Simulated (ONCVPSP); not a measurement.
**PBE ONCV dataset for lanthanum, scalar-relativistic all-electron reference.**

ONCVPSP 4.0.1 was run on this input:

```
# ATOM AND REFERENCE CONFIGURATION
# atsym  z   nc   nv     iexc    psfile
  La 57.00    8    6        4      upf
#
#   n    l    f
    1    0    2.00
    2    0    2.00
    2    1    6.00
    3    0    2.00
    3    1    6.00
    3    2   10.00
    4    0    2.00
    4    1    6.00
    4    2   10.00
    5    0    2.00
    5    1    6.00
    5    2    1.00
    6    0    1.75
    6    1    0.25
#
# PSEUDOPOTENTIAL AND OPTIMIZATION
# lmax
    3
#
#   l,   rc,      ep,       ncon, nbas, qcut
    0    3.00    0.00    3    7    4.60
    1    2.45    0.00    3    6    6.30
    2    1.30    0.00    5   10    9.60
    3    3.15    0.22    4    9    3.20
#
# LOCAL POTENTIAL
# lloc, lpopt,  rc(5),   dvloc0
    4    3    0.85    0.00
#
# VANDERBILT-KLEINMAN-BYLANDER PROJECTORs
# l, nproj, debl
    0    2    1.00
    1    2    0.70
    2    2    1.40
    3    2    2.70
#
# MODEL CORE CHARGE
# icmod, fcfact, rcfact
    3    2.00    1.50
#
# LOG DERIVATIVE ANALYSIS
# epsh1, epsh2, depsh
   -5.00    5.00    0.04
#
# OUTPUT GRID
# rlmax, drl
    6.00    0.01
#
# TEST CONFIGURATIONS
# ncnf
    4
# nvcnf
#   n    l    f
    6
    4    2   10.00
    5    0    2.00
    5    1    6.00
    5    2    1.00
    6    0    2.00
    6    1    0.00
#
    6
    4    2   10.00
    5    0    2.00
    5    1    6.00
    5    2    1.00
    6    0    1.00
    6    1    0.00
#
    6
    4    2   10.00
    5    0    2.00
    5    1    6.00
    5    2    1.00
    6    0    0.00
    6    1    0.00
#
    6
    4    2   10.00
    5    0    2.00
    5    1    6.00
    5    2    2.00
    6    0    0.00
    6    1    0.00
#
```

Command:

```bash
oncvpsp.x < La.dat > La.out
```

The program printed (shortened: citation, most of the input echo, consistency checks and plot data are left out):

```
ONCVPSP  (Optimized Norm-Conservinng Vanderbilt PSeudopotential)
scalar-relativistic version 4.0.1

#   n    l    f        energy (Ha)
    1    0    2.00    -1.4241418E+03
    2    0    2.00    -2.2671733E+02
    2    1    6.00    -2.0319057E+02
    3    0    2.00    -4.8500601E+01
    3    1    6.00    -4.0989020E+01
    3    2   10.00    -3.0200448E+01
    4    0    2.00    -9.8027768E+00
    4    1    6.00    -7.3603863E+00
    4    2   10.00    -3.8269298E+00
    5    0    2.00    -1.4409365E+00
    5    1    6.00    -8.3354803E-01
    5    2    1.00    -1.2190449E-01
    6    0    1.75    -1.4112133E-01
    6    1    0.25    -5.4677296E-02

Reference configufation results
  iterations    25
  all-electron total energy (Ha)   -8.49326380D+03

Begin loop to  construct optimized pseudo wave functions
and semi-local pseudopoentials for all angular momenta

Calculating optimized projector #   1

 for l=   0

    Fraction of norm inside rc  0.989063
    Optimizing pswf for qcut=   4.60 a_B^-1,  ecut=  10.57 Ha
    Residual kinetic energy error=  7.76D-08 Ha

    Energy error per electron        Cutoff
         Ha          eV             Ha
         0.01000     0.27211        2.04
         0.00100     0.02721        5.03
         0.00010     0.00272        6.93
         0.00001     0.00027        8.29

Calculating optimized projector #   2

 for l=   0

    Fraction of norm inside rc  0.158077
    Optimizing pswf for qcut=   4.60 a_B^-1,  ecut=  10.57 Ha
    Residual kinetic energy error=  1.38D-07 Ha

    Energy error per electron        Cutoff
         Ha          eV             Ha
         0.01000     0.27211        1.74
         0.00100     0.02721        5.03
         0.00010     0.00272        7.17
         0.00001     0.00027        8.55

Calculating optimized projector #   1

 for l=   1

    Fraction of norm inside rc  0.859398
    Optimizing pswf for qcut=   6.30 a_B^-1,  ecut=  19.83 Ha
    Residual kinetic energy error=  7.30D-08 Ha

    Energy error per electron        Cutoff
         Ha          eV             Ha
         0.01000     0.27211        6.89
         0.00100     0.02721       11.34
         0.00010     0.00272       14.10
         0.00001     0.00027       16.17

Calculating optimized projector #   2

 for l=   1

    Fraction of norm inside rc  0.031925
    Optimizing pswf for qcut=   6.30 a_B^-1,  ecut=  19.83 Ha
    Residual kinetic energy error=  1.38D-08 Ha

    Energy error per electron        Cutoff
         Ha          eV             Ha
         0.01000     0.27211        2.54
         0.00100     0.02721        7.44
         0.00010     0.00272       11.81
         0.00001     0.00027       14.63

Calculating optimized projector #   1

 for l=   2

    Fraction of norm inside rc  0.950292
    Optimizing pswf for qcut=   9.60 a_B^-1,  ecut=  46.04 Ha
    Residual kinetic energy error=  2.82D-03 Ha

    Energy error per electron        Cutoff
         Ha          eV             Ha
         0.01000     0.27211       41.64
         0.00100     0.02721       81.24
         0.00010     0.00272      210.79
         0.00001     0.00027      235.55

Calculating optimized projector #   2

 for l=   2

    Fraction of norm inside rc  0.043524
    Optimizing pswf for qcut=   9.60 a_B^-1,  ecut=  46.04 Ha
    Residual kinetic energy error=  8.09D-04 Ha

    Energy error per electron        Cutoff
         Ha          eV             Ha
         0.01000     0.27211       36.10
         0.00100     0.02721       45.39
         0.00010     0.00272       76.40
         0.00001     0.00027      228.06

WARNING wellstate: localized bound state found for n= 4 l= 3
WARNING this state with energy -0.17010262
WARNING will be used for the first projector

   Wellstate for l =  3  n =  8
     eigenvalue =   2.5299
     asymptotic potential =   3.0299
     half-point radius =  5.9098

Calculating optimized projector #   1

 for l=   3

    Fraction of norm inside rc  0.981344
    Optimizing pswf for qcut=   3.20 a_B^-1,  ecut=   5.13 Ha
    Residual kinetic energy error=  2.04D-01 Ha

    Energy error per electron        Cutoff
         Ha          eV             Ha
         0.01000     0.27211       31.65
         0.00100     0.02721       37.18
         0.00010     0.00272       51.86
         0.00001     0.00027       83.27

Calculating optimized projector #   2

 for l=   3

    Fraction of norm inside rc  0.204123
    Optimizing pswf for qcut=   3.20 a_B^-1,  ecut=   5.13 Ha
    Residual kinetic energy error=  3.76D-01 Ha

    Energy error per electron        Cutoff
         Ha          eV             Ha
         0.01000     0.27211       41.06
         0.00100     0.02721       48.32
         0.00010     0.00272       65.84
         0.00001     0.00027      103.74

Construct Vanderbilt / Kleinmman-Bylander projectors

B matrix Hermiticity error, ll=   0
   1   2    8.5114E-05

  Orthonormal projector coefficients  1.4425E+01  7.2916E-01

B matrix Hermiticity error, ll=   1
   1   2    3.2200E-05

  Orthonormal projector coefficients  1.0454E+01  6.4561E-01

B matrix Hermiticity error, ll=   2
   1   2    5.8085E-04

  Orthonormal projector coefficients -9.2765E+00 -4.6294E+00

B matrix Hermiticity error, ll=   3
   1   2   -2.1795E-04

  Orthonormal projector coefficients  3.7743E+01 -3.1401E+00

Model core correction analysis
  based on d2Exc/dn_idn_j

d2excae - all-electron derivatives

   -3.058318D-02   -7.082682D-03   -4.396249D-03   -1.206936D-03
   -7.050006D-04   -3.063845D-04
   -7.082522D-03   -2.645985D-02   -2.303641D-02   -9.343206D-03
   -1.748186D-03   -9.567476D-04
   -4.396190D-03   -2.303641D-02   -2.299103D-02   -1.296517D-02
   -2.686792D-03   -9.915131D-04
   -1.206931D-03   -9.342950D-03   -1.296500D-02   -1.783558D-02
   -1.338496D-02   -7.322769D-03
   -7.050038D-04   -1.747755D-03   -2.685904D-03   -1.338149D-02
   -2.369593D-02   -1.936485D-02
   -3.063858D-04   -9.566940D-04   -9.911053D-04   -7.315462D-03
   -1.935565D-02   -2.502399D-02

d2excps - pseudofunction derivatives with no core correction

   -4.692024D-02   -1.619700D-02   -5.913651D-03   -1.956057D-03
   -1.486053D-03   -4.314219D-04
   -1.619732D-02   -2.170756D-02   -2.035882D-02   -8.436884D-03
   -1.517837D-03   -8.530135D-04
   -5.913648D-03   -2.035848D-02   -2.354600D-02   -1.298769D-02
   -2.486372D-03   -1.020575D-03
   -1.956105D-03   -8.436535D-03   -1.298752D-02   -1.799138D-02
   -1.337570D-02   -7.321763D-03
   -1.486094D-03   -1.517387D-03   -2.485474D-03   -1.337224D-02
   -2.367345D-02   -1.935123D-02
   -4.314289D-04   -8.529421D-04   -1.020171D-03   -7.314457D-03
   -1.934202D-02   -2.502506D-02

rms 2nd derivative error    3.648216E-03

rmatch, rhocmatch    0.6367   42.6189

Teter function model core charge with specified parameters

d2excps - pseudofunction derivatives with core correction

   -3.727595D-02   -1.375263D-02   -5.612661D-03   -1.489370D-03
   -1.227071D-03   -4.047731D-04
   -1.375269D-02   -2.099292D-02   -2.018122D-02   -8.318551D-03
   -1.446123D-03   -8.383869D-04
   -5.612648D-03   -2.018088D-02   -2.347078D-02   -1.298403D-02
   -2.469999D-03   -1.014531D-03
   -1.489376D-03   -8.318204D-03   -1.298385D-02   -1.795949D-02
   -1.336277D-02   -7.321351D-03
   -1.227090D-03   -1.445677D-03   -2.469100D-03   -1.335932D-02
   -2.366614D-02   -1.934986D-02
   -4.047784D-04   -8.383124D-04   -1.014125D-03   -7.314045D-03
   -1.934065D-02   -2.502458D-02

rms 2nd derivative error    2.274885E-03

Pseudoatom total energy -185.587823

Diagnostic tests using Vanderbilt-Kleinman-Bylander pseudopotentials
  1 or more projectors used as specified by nproj input data

   l    rcore       rmatch      e in        delta e   norm test  slope test

   0   3.0157273   3.1072913  -1.4409365   0.0000004   1.0001096   1.0000986
   0   3.0157273   3.1072913  -0.1411213   0.0000015   1.0000189   0.9999905

   1   2.4607116   2.5354241  -0.8335480  -0.0000017   1.0000844   1.0000883
   1   2.4607116   2.5354241  -0.0546773   0.0000009   1.0000326   1.0000235

   2   1.3051931   1.3448216  -3.8269298  -0.0000213   1.0003553   1.0003716
   2   1.3051931   1.3448216  -0.1219045   0.0000267   1.0001511   1.0001394

   3   3.1635588   3.2596113  -0.1701026  -0.0000028   0.9993816   0.9993792
run_diag: lschvkbbe ERROR   2   6   3  60  2.52989738E+00  2.70493142E+00
   3   3.1635588   3.2596113   2.5298974   0.1750340   0.0047334   0.0018548

 Testing for bound ghosts
   n   l    E NL Schr. Eq   E Basis Diag.   E Cutoff

       0                       -8.027296     21.10  WARNING - GHOST(-)
   1   0       -1.440936       -1.440851     21.10
   2   0       -0.141120       -0.136689     21.10

       1                       -2.219475     25.71  WARNING - GHOST(-)
   2   1       -0.833550       -0.833521     25.71
   3   1       -0.054676        0.002157     25.71

   3   2       -3.826951       -3.826948    326.72
   4   2       -0.121878        0.014060    326.72

       3                       -0.169975     49.47  WARNING - GHOST(-)

 Testing for highly-localized positive-energy ghosts
       l    <radius>/rc     E Basis Diag.   E Cutoff

       3        0.831493       10.071495     49.47  WARNING - GHOST(+)

       3        0.630266       17.531814     49.47  WARNING - GHOST(+)

       3        0.923296       24.598365     49.47  WARNING - GHOST(+)

       3        0.717433       65.113959     49.47  WARNING - GHOST(+)

Test configuration 0

   n   l     f        eae           eps        diff
   1   0  2.0000-1424.14182466
   2   0  2.0000 -226.71732995
   2   1  6.0000 -203.19057001
   3   0  2.0000  -48.50060145
   3   1  6.0000  -40.98902010
   3   2 10.0000  -30.20044837
   4   0  2.0000   -9.80277681
   4   1  6.0000   -7.36038626
   4   2 10.0000   -3.82692977   -3.82695107   -2.13D-05
   5   0  2.0000   -1.44093653   -1.44093612    4.16D-07
   5   1  6.0000   -0.83354803   -0.83354972   -1.68D-06
   5   2  1.0000   -0.12190449   -0.12187784    2.67D-05
   6   0  1.7500   -0.14112133   -0.14111984    1.49D-06
   6   1  0.2500   -0.05467730   -0.05467640    9.00D-07

    Total energies and differences
      AE_ref= -8.49326380D+03  AE_tst= -8.49326380D+03  dif=  0.00D+00
      PS_ref= -1.85587823D+02  PS_tst= -1.85587823D+02  dif= -1.71D-13
      PSP excitation error=  1.71D-13

Test configuration 1

   n   l     f        eae           eps        diff
   1   0  2.0000-1424.13117956
   2   0  2.0000 -226.70673945
   2   1  6.0000 -203.17998646
   3   0  2.0000  -48.48997445
   3   1  6.0000  -40.97839441
   3   2 10.0000  -30.18982646
   4   0  2.0000   -9.79216496
   4   1  6.0000   -7.34978495
   4   2 10.0000   -3.81635258   -3.81570493    6.48D-04
   5   0  2.0000   -1.43043826   -1.43025837    1.80D-04
   5   1  6.0000   -0.82320022   -0.82320364   -3.42D-06
   5   2  1.0000   -0.11356961   -0.11355642    1.32D-05
   6   0  2.0000   -0.13522399   -0.13521444    9.55D-06

    Total energies and differences
      AE_ref= -8.49326380D+03  AE_tst= -8.49328529D+03  dif= -2.15D-02
      PS_ref= -1.85587823D+02  PS_tst= -1.85609315D+02  dif= -2.15D-02
      PSP excitation error= -2.77D-07

Test configuration 2

   n   l     f        eae           eps        diff
   1   0  2.0000-1424.34753378
   2   0  2.0000 -226.92230502
   2   1  6.0000 -203.39558312
   3   0  2.0000  -48.70554481
   3   1  6.0000  -41.19396476
   3   2 10.0000  -30.40536611
   4   0  2.0000  -10.00745267
   4   1  6.0000   -7.56500342
   4   2 10.0000   -4.03138876   -4.03262405   -1.24D-03
   5   0  2.0000   -1.64426872   -1.64483007   -5.61D-04
   5   1  6.0000   -1.03637706   -1.03640032   -2.33D-05
   5   2  1.0000   -0.31269927   -0.31263538    6.39D-05
   6   0  1.0000   -0.30662357   -0.30666650   -4.29D-05

    Total energies and differences
      AE_ref= -8.49326380D+03  AE_tst= -8.49306604D+03  dif=  1.98D-01
      PS_ref= -1.85587823D+02  PS_tst= -1.85390021D+02  dif=  1.98D-01
      PSP excitation error= -4.52D-05

Test configuration 3

   n   l     f        eae           eps        diff
   1   0  2.0000-1424.60227329
   2   0  2.0000 -227.17598930
   2   1  6.0000 -203.64930187
   3   0  2.0000  -48.95911438
   3   1  6.0000  -41.44753351
   3   2 10.0000  -30.65891751
   4   0  2.0000  -10.26030449
   4   1  6.0000   -7.81771601
   4   2 10.0000   -4.28376684   -4.28849659   -4.73D-03
   5   0  2.0000   -1.89340706   -1.89542476   -2.02D-03
   5   1  6.0000   -1.28320432   -1.28336191   -1.58D-04
   5   2  1.0000   -0.54013122   -0.54008801    4.32D-05

    Total energies and differences
      AE_ref= -8.49326380D+03  AE_tst= -8.49266590D+03  dif=  5.98D-01
      PS_ref= -1.85587823D+02  PS_tst= -1.84989691D+02  dif=  5.98D-01
      PSP excitation error= -2.35D-04

Test configuration 4

   n   l     f        eae           eps        diff
   1   0  2.0000-1424.27078370
   2   0  2.0000 -226.84182172
   2   1  6.0000 -203.31529593
   3   0  2.0000  -48.62591336
   3   1  6.0000  -41.11433872
   3   2 10.0000  -30.32543236
   4   0  2.0000   -9.92886190
   4   1  6.0000   -7.48641655
   4   2 10.0000   -3.95261511   -3.95703752   -4.42D-03
   5   0  2.0000   -1.56961166   -1.57129450   -1.68D-03
   5   1  6.0000   -0.96728075   -0.96761573   -3.35D-04
   5   2  2.0000   -0.26347788   -0.26340774    7.01D-05

    Total energies and differences
      AE_ref= -8.49326380D+03  AE_tst= -8.49306353D+03  dif=  2.00D-01
      PS_ref= -1.85587823D+02  PS_tst= -1.85387233D+02  dif=  2.01D-01
      PSP excitation error= -3.20D-04
```

Note: ghosts flagged at negative energy: s at -218.4 eV, p at -60.4 eV (a further GHOST(-) flag falls on a real empty level of the atom); GHOST(+) flagged for f at 274.1 eV, f at 477.1 eV. A true bound ghost makes a file unfit for plane-wave use.

The run took about 4.8 s on one core of a shared server CPU.
